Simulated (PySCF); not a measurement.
Work out the structure from these simulated measurements.

Formula: C3H10OSSi2.

- Rotational structure: rotational constants A, B, C: 2.200, 0.845, 0.687 GHz [GFN2-xTB]
- 13C NMR: chemical shifts (computed TMS as zero) by class: 155.9 (1 C), 120.1 (1 C), 18.9 (1 C) ppm [GIAO PBE0/pcSseg-1]
- NMR, other nuclei: isotropic shieldings of nuclei other than C and H, by class: 322 (1 O), 380 (1 Si), 391 (1 Si), 464 (1 S) ppm [GIAO PBE0/pcSseg-1]
- Dipole: 1.80 D [PBE0/pcSseg-1]
- 1H NMR: chemical shifts (computed TMS as zero) by class: 5.69 (1 H), 5.36 (1 H), 5.19 (3 H), 5.18 (2 H), 2.27 (3 H) ppm [GIAO PBE0/pcSseg-1]

The electronic properties come from PySCF, for the isolated species, density fitting. Levels stand in brackets. One conformer (not necessarily the lowest) at the GFN2-xTB geometry, without solvent, vibrations or thermal averaging. GFN2-xTB frequencies show an imaginary mode (24i cm⁻¹), so this geometry is no minimum at that level. NMR values are class means; diastereotopic atoms form classes of their own.

Q: What is the compound? Reason from the data.

A: Numbering: `[CH2:1]=[C:2]([SiH2:3][O:4][SiH3:5])[S:6][CH3:7]`. Its formula, C3H10OSSi2, gives 1 degree of unsaturation: 0 rings and 1 π bond in the structure found. 3 carbons fall into 3 classes; from least to most shielded: fully substituted alkene carbon [C2] (155.9 ppm), terminal =CH2 carbon [C1] (120.1 ppm), S-methyl carbon [C7] (18.9 ppm). Hydrogen classes from least to most shielded: 1 H on a terminal =CH2 carbon, C1 (5.69 ppm), 1 H on a terminal =CH2 carbon, C1 (5.36 ppm), 3 H on an oxygen-bound silicon, Si5 (5.19 ppm), 2 H on an oxygen-bound silicon, Si3 (5.18 ppm), 3 H on an S-methyl carbon, C7 (2.27 ppm). The other shieldings belong to: 322 ppm, siloxane oxygen [O4]; 380 ppm, oxygen-bound silicon [Si3]; 391 ppm, oxygen-bound silicon [Si5]; 464 ppm, sulfide sulfur [S6]. The optimised geometry has point group C1 and is an asymmetric top. Structure: `C=C([SiH2]O[SiH3])SC`. Computed isomers that give other values at the same levels: `[SiH3]C[Si@H]1COCS1` (13C chemical shifts (computed TMS as zero) by class: 80.0 (1 C), 63.8 (1 C), -8.2 (1 C) ppm); `S[SiH2]O[SiH2]C1CC1` (13C chemical shifts (computed TMS as zero) by class: 2.6 (2 C), -1.2 (1 C) ppm); `[SiH3]S[SiH2][C@@H]1CCO1` (13C chemical shifts (computed TMS as zero) by class: 79.4 (1 C), 71.2 (1 C), 24.2 (1 C) ppm). The assignments are read from this structure; whether some other isomer fits the data as well wasn't checked.

The values belong to the conformer `[CH2:1]=[C:2]([SiH2:3][O:4][SiH3:5])[S:6][CH3:7]`: C1–C2–Si3–O4 -116°, C2–Si3–O4–Si5 -39°, C1–C2–S6–C7 2°.

Timing: 4 timed runs behind this (PBE0/pcSseg-1 NMR shielding; inputs of 17 atoms) needed 48 to 88 s of wall time each, on one thread of various Arm Neoverse and Intel Xeon processors (where recorded). Some hosts were shared with other jobs.
